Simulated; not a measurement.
Computed with an electronic-structure code on PBE0-D4/def2-TZVP structures; ΔE is electronic, products minus reactants. CBS: MP2 limit from def2 TZ/QZ plus the TZ coupled-cluster correction, frozen cores. This one scheme is used for every species. Functionals use def2-TZVPP. HSE06 is defined as in plane-wave codes. Each species was taken in one conformer, which may not be the lowest.

Consider the ligand exchange at a B–C bond: `N=C(O)BN` + NH₃ → `NBN` + `N=CO`.

```json
{"level": "revPBE-D4", "ΔE (kJ/mol)": "-67.7", "difference from CCSD(T)/CBS": "1.2"}
{"level": "BLYP-D4", "ΔE (kJ/mol)": "-70.7", "difference from CCSD(T)/CBS": "-1.8"}
{"level": "r2SCAN-D4", "ΔE (kJ/mol)": "-74.0", "difference from CCSD(T)/CBS": "-5.1"}
{"level": "B97M-V", "ΔE (kJ/mol)": "-72.9", "difference from CCSD(T)/CBS": "-4.0"}
{"level": "r2SCAN0-D4", "ΔE (kJ/mol)": "-77.1", "difference from CCSD(T)/CBS": "-8.2"}
{"level": "B2PLYP", "ΔE (kJ/mol)": "-75.9", "difference from CCSD(T)/CBS": "-7.0"}
{"level": "revPBE", "ΔE (kJ/mol)": "-73.2", "difference from CCSD(T)/CBS": "-4.3"}
{"level": "PBE0", "ΔE (kJ/mol)": "-76.5", "difference from CCSD(T)/CBS": "-7.6"}
{"level": "r2SCANh", "ΔE (kJ/mol)": "-76.2", "difference from CCSD(T)/CBS": "-7.3"}
{"level": "r2SCAN0", "ΔE (kJ/mol)": "-78.1", "difference from CCSD(T)/CBS": "-9.2"}
{"level": "HSE06", "ΔE (kJ/mol)": "-76.4", "difference from CCSD(T)/CBS": "-7.5"}
{"level": "CAM-B3LYP", "ΔE (kJ/mol)": "-79.9", "difference from CCSD(T)/CBS": "-11.0"}
{"level": "LC-ωPBE", "ΔE (kJ/mol)": "-78.8", "difference from CCSD(T)/CBS": "-9.9"}
{"level": "MP2/def2-TZVPP", "ΔE (kJ/mol)": "-72.2", "difference from CCSD(T)/CBS": "-3.3"}
{"level": "HF/def2-QZVPP", "ΔE (kJ/mol)": "-87.9", "difference from CCSD(T)/CBS": "-19.0"}
{"level": "CCSD/CBS(def2)", "ΔE (kJ/mol)": "-72.1", "difference from CCSD(T)/CBS": "-3.2"}
{"level": "CCSD(T)/CBS", "ΔE (kJ/mol)": "-68.9", "difference from CCSD(T)/CBS": "0"}
```

Largest T1 diagnostic among the species: 0.014.

The D4 term adds +4.3 kJ/mol with B3LYP and +2.5 kJ/mol with PBE0; it sums over pairs of atoms, weighted by their polarisabilities, and B3LYP, whose exchange is more repulsive, gets the larger term. From r2SCAN to r2SCAN0 (25 % exact exchange), in def2-TZVPP and without D4, ΔE moves by −3.2 kJ/mol. At CCSD(T), def2-SVP lies −8.5 kJ/mol from the extrapolated value and def2-TZVPP −0.5 kJ/mol.

B3LYP here is the variant with VWN-RPA as its local correlation; programs differ in this.

CCSD(T)/CBS has its own doubt, a few kJ/mol and more with outer-core shells, so smaller differences from it don't rank the levels.

Wall-clock times of runs on species here (4 to 10 atoms): LC-wPBE/def2-TZVPP single point (3 runs), 0.75 to 3.3 s each; BLYP-D4/def2-TZVPP single point (4 runs), 0.46 to 2.9 s each; PBE-D4/def2-TZVPP single point (4 runs), 0.9 to 3.3 s each; B97M-V/def2-TZVPP single point (4 runs), 1.2 to 13 s each; CCSD(T)/def2-TZVPP single point (4 runs), 1.6 s to 2.7 min each; CCSD(T)/def2-QZVPP single point (2 runs), 10 s to 9.2 min each. They ran on 2 threads of various AMD EPYC and Arm Neoverse processors (where recorded). Some hosts were shared, and the program was a development build.
